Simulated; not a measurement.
`C[O][Ga]([OH])[CH2][SiH3]` → `[CH2][SiH3]`• + `C[O][Ga][OH]`•  (homolysis of the C–Ga bond)

Isolated molecules relaxed with PBE0-D4/def2-TZVP; ΔE leaves out vibrations. CBS: MP2 limit from def2 TZ/QZ plus the TZ coupled-cluster correction, frozen cores. Functionals use def2-TZVPP. No spin–orbit coupling; open shells (•) take unrestricted orbitals. For Ga outer-core shells are correlated without core-valence functions, which leaves a few kJ/mol of doubt a bond. Scalar relativity is left out up to krypton. One conformer a species, not always the lowest.

(1) What is ΔE at CCSD(T)/CBS? (Best estimate.)

(2) What do these levels give: PBE-D4, ωB97M-V, B2PLYP, PBE, r2SCAN, SCS-MP2/def2-TZVPP? (An estimate is asked.)

Largest T1 diagnostic among the species: 0.017.

Results:

(1) The calculation gave: +353.2 kJ/mol.

(2) The calculation gave: PBE-D4 319.2, ωB97M-V 334.3, B2PLYP 316.7, PBE 307.5, r2SCAN 303.8, SCS-MP2/def2-TZVPP 346.2 kJ/mol.

In def2-TZVPP, CCSD(T) changes the Hartree–Fock value by +119.4 kJ/mol (the triples alone add +9.3 kJ/mol) and MP2 changes it by +135.5 kJ/mol; breaking electron pairs costs correlation energy, which Hartree–Fock lacks. The D4 term adds +18.3 kJ/mol with B3LYP and +10.4 kJ/mol with PBE0; it sums over pairs of atoms, weighted by their polarisabilities, and B3LYP, whose exchange is more repulsive, gets the larger term.

B3LYP here is the variant with VWN-RPA as its local correlation; programs differ in this.

Wall-clock times of runs on species here (7 to 15 atoms): PBE0-D4/def2-TZVPP single point (3 runs), 2.1 to 4.5 s each on 2 threads, plus one NVIDIA H100 GPU for one of the runs; PBE0-D4/def2-TZVP vibrational analysis (2 runs), 43 s to 2.2 min each on 2 threads, plus one NVIDIA H100 GPU for one of the runs. The processor was AMD EPYC 7R13 (where recorded). Some hosts and some GPUs were shared with other jobs. The program was a development build.
